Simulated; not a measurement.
The neptunium ion Np+, 92 electrons, occupied as [Rn] 5f4 6d1 7s1.

All-electron calculation, Dirac Kohn-Sham, BLYP, spin-unpolarised, spherical densities, finite nucleus; open shells fill j = l - 1/2 first; Fermi nuclear charge, rms radius 5.7436 fm. Program: a radial shooting solver on a logarithmic mesh with Libxc functionals.

Energy parts (eV):
total: -785352.10
kinetic: 966006.99
electron-nucleus: -2029955.43
Hartree: 291909.87
exchange-correlation: -13313.53

Orbitals (lengths in bohr, moments of r in powers of bohr; r(max) is where P^2 peaks):
orbital  occ.  eigenvalue (eV)      <r^2>    r(max)  small-component weight
1s1/2       2        -118750.1  0.0002542  0.007972                1.30e-01
2s1/2       2        -22276.44   0.003737   0.04778                3.08e-02
2p1/2       2        -21513.36   0.002565   0.03397                3.10e-02
2p3/2       4        -17473.77   0.003729   0.04303                2.61e-02
3s1/2       2        -5647.938    0.02417    0.1349                1.06e-02
3p1/2       2        -5295.238    0.02167    0.1247                1.06e-02
3p3/2       4        -4361.913    0.02778    0.1427                9.13e-03
3d3/2       4        -3796.193    0.02081    0.1096                9.02e-03
3d5/2       6        -3607.882    0.02243    0.1144                8.66e-03
4s1/2       2        -1452.784     0.1119    0.3000                3.86e-03
4p1/2       2        -1292.277     0.1113    0.2957                3.77e-03
4p3/2       4        -1047.602     0.1386    0.3305                3.21e-03
4d3/2       4        -790.1392     0.1377    0.3181                3.00e-03
4d5/2       6        -745.2749     0.1463    0.3281                2.86e-03
4f5/2       6        -406.7194     0.1392    0.2783                2.52e-03
4f7/2       8        -394.9188     0.1434    0.2827                2.47e-03
5s1/2       2        -329.1868     0.4779    0.6218                1.26e-03
5p1/2       2        -266.1645     0.5178    0.6389                1.16e-03
5p3/2       4        -207.4294     0.6453    0.7109                9.67e-04
5d3/2       4        -114.6987     0.8148    0.7665                7.71e-04
5d5/2       6        -105.9642     0.8698    0.7901                7.29e-04
6s1/2       2         -55.2246      2.322     1.321                3.06e-04
6p1/2       2         -36.9087      2.921     1.440                2.43e-04
6p3/2       4         -27.3488      3.876     1.637                1.84e-04
5f5/2       4         -10.2355      2.418     1.013                3.25e-04
7s1/2       1          -9.3454      15.54     3.288                4.47e-05
5f7/2       0          -9.2785      2.601     1.033                3.08e-04
6d3/2       1          -8.0420      9.643     2.268                7.35e-05
6d5/2       0          -7.4464      10.69     2.383                6.57e-05
7p1/2       0          -6.0612      23.51     3.993                2.90e-05
7p3/2       0          -5.0966      30.19     4.579                2.32e-05

The highest occupied level is 6d3/2 at -8.042 eV. The configuration is held as typed, so some empty levels lie below it. The density falls to 0.001 e/bohr^3 at r = 4.75 bohr. The electron density at the nucleus is 6.757e+06 e/bohr^3. For comparison, the ionisation energy in NIST's Atomic Spectra Database is 11.5 eV (semi-empirical). In exact Kohn-Sham theory the highest level is minus the ionisation energy, but local and semilocal functionals leave it too shallow, through self-interaction and a potential that decays too fast; potentials with the right tail come closer.

Beside tabulated values, note that spin-unpolarised runs miss the spin-polarisation part of the exchange energy of open shells.

The run behind this took 0.19 s on one thread (processor not recorded).
